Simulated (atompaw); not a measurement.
## Before and after: PAW (atompaw) potential for californium

californium, PAW, made with atompaw 4.2.0.5 (PBE, scalar-relativistic). Core [Xe] 4f14 5d10, reference 5f10 6s2 6p6 6d0 7s2 7p0. Waves: 6s (bound): rc 1.95 bohr; 7s (bound): rc 2.90 bohr; 6p (bound): rc 2.55 bohr; 7p (bound, empty): rc 2.90 bohr; 6d (bound, empty): rc 2.90 bohr; 6d channel at 2.25 Ry: rc 2.90 bohr; 5f (bound): rc 1.15 bohr; 5f channel at 0.05 Ry: rc 1.15 bohr. Local part: bessel scheme, radius 2.60 bohr. Core correction: smooth core density matched at 2.85 bohr. Augmentation charge: sinc compensation charge, radius 2.45 bohr; PAW radius 2.90 bohr; waves and projectors: custom rrkj vanderbiltortho.

Change: waves 6s (bound); 7s (bound); 6p (bound); 7p (bound); 6d (bound); 6d channel at 2.25 Ry; 5f (bound); 5f channel at 0.05 Ry; augmentation sinc compensation charge, radius 2.45 bohr; PAW radius 2.90 bohr; waves and projectors: bloechl.

Cutoffs: the cutoffs (Ry, on a coarse ladder) from which the occupation-weighted sum of valence levels, in a spherical-Bessel basis at the reference potential, stays within 10 and 1 mRy of its value at 400 Ry; they do not see the model core or the augmentation charge, which bear on the density cutoff.

**Question.** What does the change do?

**Answer.** The potential gets softer (160 Ry and 230 Ry → 35 Ry and 45 Ry); the range in which the s phases agree widens (upper end 2.5 → 4.3); the range in which the p phases agree widens (upper end 1.0 → at the end of the scan); neither file shows a bound ghost.

| quantity | base | changed |
| --- | --- | --- |
| cutoff, loose | 160 Ry | 35 Ry |
| cutoff, tight | 230 Ry | 45 Ry |
| loose cutoff by channel (10 mRy a level) | s 12 Ry, p 10 Ry, f 100 Ry | s 15 Ry, p 15 Ry, f 25 Ry |
| bound ghosts | none | none |
| s: phases at 2.90 bohr within 0.05 rad from the reference energy up to (Ry; the scan ends near 5) | 2.5 | 4.3 |
| p: phases at 2.90 bohr within 0.05 rad from the reference energy up to (Ry; the scan ends near 5) | 1.0 | to the end of the scan |
| d: phases at 2.90 bohr within 0.05 rad from the reference energy up to (Ry; the scan ends near 5) | 3.4 | to the end of the scan |
| f: phases at 2.90 bohr within 0.05 rad from the reference energy up to (Ry; the scan ends near 5) | to the end of the scan | 1.6 |
| lowest overlap eigenvalue by channel | s 0.38, p 0.09, d 0.30, f 1.00 | s 0.43, p 0.55, d 0.75, f 1.00 |

 The cutoffs see the waves, projectors and local potential, not the compensation charge or the core.

Cost: of two timed runs behind this, the shorter took 14 s of wall time and the longer 15 s, on one thread (processor not recorded).
